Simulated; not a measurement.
Q: Charge is removed step by step from the 4p level of neutral silver, starting from [Kr] 4d10 5s1. Calculated with a radial shooting solver on a logarithmic mesh with Libxc functionals: scalar-relativistic Kohn-Sham, r2SCAN, spin-unpolarised, spherical densities, finite nucleus; meta-GGA in the generalised Kohn-Sham scheme; Fermi nuclear charge, rms radius 4.5454 fm. At the starting occupation the eigenvalue is -60.349 eV. Estimate the energy to remove one whole electron from this level, the eigenvalue at the end, and how far E(n) bends from a straight line.

A: Delta-SCF 67.107 eV; final eigenvalue -74.363 eV; the deviation from the straight line is -1.755 eV at 0.5 electron removed, the largest on the grid computed. Slater's transition state (half an electron removed) gives 67.036 eV. Integrating minus the eigenvalue over the occupation (Janak's theorem) gives 67.142 eV. In this scalar-relativistic scheme the density is built from large components alone, so the theorem holds only approximately. The mean slope of the eigenvalue, de/dn, is 14.0 eV per electron.

Timing: 5 timed runs behind this took 0.08 to 0.1 s of wall time each (median 0.09 s), on one thread (processor not recorded).
